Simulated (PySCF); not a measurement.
PySCF input (TPSSh/def2-TZVPD):

```python
from pyscf import gto, scf, dft

mol = gto.M(
    atom='''
    C    -1.34361278    0.05966313   -0.07697679
    C    -0.72084095   -1.30222511   -0.05366707
    C     0.60079069   -1.36266177    0.02203418
    C     1.34345285   -0.06321322    0.07693465
    S     0.05620745    1.24769834    0.01481050
    H    -1.91518948    0.22956289   -0.99222903
    H    -2.01684264    0.21323072    0.76944572
    H    -1.35228589   -2.18149495   -0.09825461
    H     1.15058195   -2.29594815    0.04510622
    H     1.92701238    0.03288287    0.99534433
    H     2.02866554    0.04921504   -0.76633042
    ''',
    basis='def2-tzvpd',
    charge=0,
    spin=0,
    verbose=4,
)

mf = dft.RKS(mol, xc='tpssh').density_fit(auxbasis='def2-universal-jkfit')
mf.grids.level = 3
mf.conv_tol = 1e-9
mf.max_cycle = 100
mf.max_memory = 1500
mf.kernel()
if not mf.converged:
    mf = mf.newton()
    mf.kernel(mf.make_rdm1())
mf.analyze()
```

Output:

```
PySCF version 2.14.0

[INPUT] verbose = 4
[INPUT] num. atoms = 11
[INPUT] num. electrons = 46
[INPUT] charge = 0
[INPUT] spin (= nelec alpha-beta = 2S) = 0
[INPUT] symmetry False subgroup None
[INPUT] Mole.unit = angstrom
[INPUT] Symbol           X                Y                Z      unit          X                Y                Z       unit  Magmom
[INPUT]  1 C     -1.343612780000   0.059663130000  -0.076976790000 AA   -2.539060171665   0.112746975434  -0.145465051048 Bohr   0.0
[INPUT]  2 C     -0.720840950000  -1.302225110000  -0.053667070000 AA   -1.362191974871  -2.460848810432  -0.101416064208 Bohr   0.0
[INPUT]  3 C      0.600790690000  -1.362661770000   0.022034180000 AA    1.135329862288  -2.575057545715   0.041638565579 Bohr   0.0
[INPUT]  4 C      1.343452850000  -0.063213220000   0.076934650000 AA    2.538757947766  -0.119455673252   0.145385417989 Bohr   0.0
[INPUT]  5 S      0.056207450000   1.247698340000   0.014810500000 AA    0.106216686660   2.357808148674   0.027987788768 Bohr   0.0
[INPUT]  6 H     -1.915189480000   0.229562890000  -0.992229030000 AA   -3.619183593848   0.433810990464  -1.875041119543 Bohr   0.0
[INPUT]  7 H     -2.016842640000   0.213230720000   0.769445720000 AA   -3.811280225945   0.402947662144   1.454041678519 Bohr   0.0
[INPUT]  8 H     -1.352285890000  -2.181494950000  -0.098254610000 AA   -2.555449974214  -4.122427997622  -0.185674303376 Bohr   0.0
[INPUT]  9 H      1.150581950000  -2.295948150000   0.045106220000 AA    2.174284769368  -4.338713199702   0.085238402314 Bohr   0.0
[INPUT] 10 H      1.927012380000   0.032882870000   0.995344330000 AA    3.641525636846   0.062139618490   1.880928183339 Bohr   0.0
[INPUT] 11 H      2.028665540000   0.049215040000  -0.766330420000 AA    3.833622268943   0.093002946810  -1.448154614723 Bohr   0.0

nuclear repulsion = 215.945730557811
number of shells = 98
number of NR pGTOs = 346
number of NR cGTOs = 248
basis = def2-tzvpd
ecp = {}

******** <class 'pyscf.df.df_jk.DFRKS'> ********
method = DFRKS
initial guess = minao
damping factor = 0
level_shift factor = 0
DIIS = <class 'pyscf.scf.diis.CDIIS'>
diis_start_cycle = 1
diis_space = 8
diis_damp = 0
SCF conv_tol = 1e-09
SCF conv_tol_grad = None
SCF max_cycles = 100
direct_scf = False
XC library pyscf.dft.libxc version 7.1.2
    S. Lehtola, C. Steigemann, M. J. T. Oliveira, and M. A. L. Marques,  SoftwareX 7, 1–5 (2018)
XC functionals = tpssh
    V. N. Staroverov, G. E. Scuseria, J. Tao, and J. P. Perdew,  J. Chem. Phys. 119, 12129 (2003)
radial grids:
    Treutler-Ahlrichs [JCP 102, 346 (1995); DOI:10.1063/1.469408] (M4) radial grids

becke partition: Becke, JCP 88, 2547 (1988); DOI:10.1063/1.454033
pruning grids: <function nwchem_prune>
grids dens level: 3
symmetrized grids: False
atomic radii adjust function: <function treutler_atomic_radii_adjust>
small_rho_cutoff = 0
Set gradient conv threshold to 3.16228e-05
Initial guess from minao.
tot grids = 134200
******** <class 'pyscf.df.df.DF'> ********
auxbasis = def2-universal-jkfit
[...]
cycle= 10 E= -554.308333754751  delta_E= -3.23e-11  |g|= 1.83e-06  |ddm|= 3.85e-05
  HOMO = -0.206121069166972  LUMO = -0.00924337145614568  gap/eV = 5.35732
Extra cycle  E= -554.30833375475  delta_E= 1.14e-12  |g|= 3.76e-06  |ddm|= 7.68e-06
converged SCF energy = -554.30833375475
**** SCF Summaries ****
Total Energy =                        -554.308333754750265
Nuclear Repulsion Energy =             215.945730557811373
One-electron Energy =                -1187.816380824022644
Two-electron Energy =                  417.562316511461063
Two-electron Coulomb Energy =          467.282051490433275
DFT Exchange-Correlation Energy =      -49.719734978972205
HOMO-LUMO gap [eV] =                     5.357315031138169
**** MO energy ****
MO #1   energy= -88.7009407638444  occ= 2
MO #2   energy= -10.144946753052   occ= 2
MO #3   energy= -10.1449392035594  occ= 2
MO #4   energy= -10.1232093446835  occ= 2
MO #5   energy= -10.1223802568144  occ= 2
MO #6   energy= -7.84691630245332  occ= 2
MO #7   energy= -5.7980435971484   occ= 2
MO #8   energy= -5.79418859341448  occ= 2
MO #9   energy= -5.78711841127365  occ= 2
MO #10  energy= -0.829555483687951 occ= 2
MO #11  energy= -0.713253246676953 occ= 2
MO #12  energy= -0.702735502263458 occ= 2
MO #13  energy= -0.573203604752333 occ= 2
MO #14  energy= -0.530206781106223 occ= 2
MO #15  energy= -0.481004300272172 occ= 2
MO #16  energy= -0.440069430725529 occ= 2
MO #17  energy= -0.407606116448451 occ= 2
MO #18  energy= -0.385423857049984 occ= 2
MO #19  energy= -0.357774100304073 occ= 2
MO #20  energy= -0.34985991033516  occ= 2
MO #21  energy= -0.29954519453441  occ= 2
MO #22  energy= -0.255351669301067 occ= 2
MO #23  energy= -0.206121069166972 occ= 2
MO #24  energy= -0.00924337145614568 occ= 0
MO #25  energy= 0.00246023946758125 occ= 0
MO #26  energy= 0.0046070485743786 occ= 0
MO #27  energy= 0.0254791638902553 occ= 0
MO #28  energy= 0.0329259180979563 occ= 0
MO #29  energy= 0.0349148961152786 occ= 0
MO #30  energy= 0.036034445760771  occ= 0
MO #31  energy= 0.059476238841025  occ= 0
MO #32  energy= 0.0644981846579    occ= 0
MO #33  energy= 0.0830730202479923 occ= 0
MO #34  energy= 0.085140940638345  occ= 0
MO #35  energy= 0.101660471014134  occ= 0
MO #36  energy= 0.116565115234704  occ= 0
MO #37  energy= 0.137524443758869  occ= 0
MO #38  energy= 0.137714022691828  occ= 0
MO #39  energy= 0.14359312540245   occ= 0
MO #40  energy= 0.147700437242904  occ= 0
MO #41  energy= 0.163954703740017  occ= 0
MO #42  energy= 0.164666188723449  occ= 0
MO #43  energy= 0.167188080036933  occ= 0
MO #44  energy= 0.167714925530432  occ= 0
MO #45  energy= 0.198440352612608  occ= 0
MO #46  energy= 0.204186230463539  occ= 0
MO #47  energy= 0.212582266760481  occ= 0
MO #48  energy= 0.22443159903224   occ= 0
MO #49  energy= 0.225407182061418  occ= 0
MO #50  energy= 0.22617827714406   occ= 0
MO #51  energy= 0.237659970905694  occ= 0
MO #52  energy= 0.241415044733692  occ= 0
MO #53  energy= 0.264786941159712  occ= 0
MO #54  energy= 0.2662372302368    occ= 0
MO #55  energy= 0.270146493995211  occ= 0
MO #56  energy= 0.273314904447022  occ= 0
MO #57  energy= 0.283166200329528  occ= 0
MO #58  energy= 0.286839553614104  occ= 0
MO #59  energy= 0.293711313623262  occ= 0
MO #60  energy= 0.301943592942499  occ= 0
MO #61  energy= 0.304796093516349  occ= 0
MO #62  energy= 0.306526505043492  occ= 0
MO #63  energy= 0.323623314982451  occ= 0
MO #64  energy= 0.329958261319119  occ= 0
MO #65  energy= 0.338629689833145  occ= 0
MO #66  energy= 0.345467720240555  occ= 0
MO #67  energy= 0.358051556937383  occ= 0
MO #68  energy= 0.364949952581243  occ= 0
MO #69  energy= 0.375909352118333  occ= 0
MO #70  energy= 0.381256032711326  occ= 0
MO #71  energy= 0.382550262781092  occ= 0
MO #72  energy= 0.392471619538633  occ= 0
MO #73  energy= 0.394100768332418  occ= 0
MO #74  energy= 0.406784183164745  occ= 0
MO #75  energy= 0.41176485960194   occ= 0
MO #76  energy= 0.415389743814256  occ= 0
MO #77  energy= 0.432058172757059  occ= 0
MO #78  energy= 0.441845358591126  occ= 0
MO #79  energy= 0.442736195271193  occ= 0
MO #80  energy= 0.445818719962886  occ= 0
MO #81  energy= 0.457770453362462  occ= 0
MO #82  energy= 0.467460459943973  occ= 0
MO #83  energy= 0.510353713843334  occ= 0
MO #84  energy= 0.514820517482761  occ= 0
MO #85  energy= 0.516143402336792  occ= 0
MO #86  energy= 0.523088795901507  occ= 0
MO #87  energy= 0.54583740240925   occ= 0
MO #88  energy= 0.550319294702942  occ= 0
MO #89  energy= 0.553820726803096  occ= 0
MO #90  energy= 0.557194395212928  occ= 0
MO #91  energy= 0.563341398493512  occ= 0
MO #92  energy= 0.591107590613461  occ= 0
MO #93  energy= 0.616592002321668  occ= 0
MO #94  energy= 0.620848107287608  occ= 0
MO #95  energy= 0.633844012872989  occ= 0
MO #96  energy= 0.634823171662679  occ= 0
MO #97  energy= 0.6383820784622    occ= 0
MO #98  energy= 0.655898691940053  occ= 0
MO #99  energy= 0.672378580487056  occ= 0
MO #100 energy= 0.676497095679991  occ= 0
MO #101 energy= 0.687255242608226  occ= 0
MO #102 energy= 0.691641835090164  occ= 0
MO #103 energy= 0.701831512324509  occ= 0
MO #104 energy= 0.702121732357305  occ= 0
MO #105 energy= 0.707938081389343  occ= 0
MO #106 energy= 0.722453227632998  occ= 0
MO #107 energy= 0.735507015826921  occ= 0
[...]
```
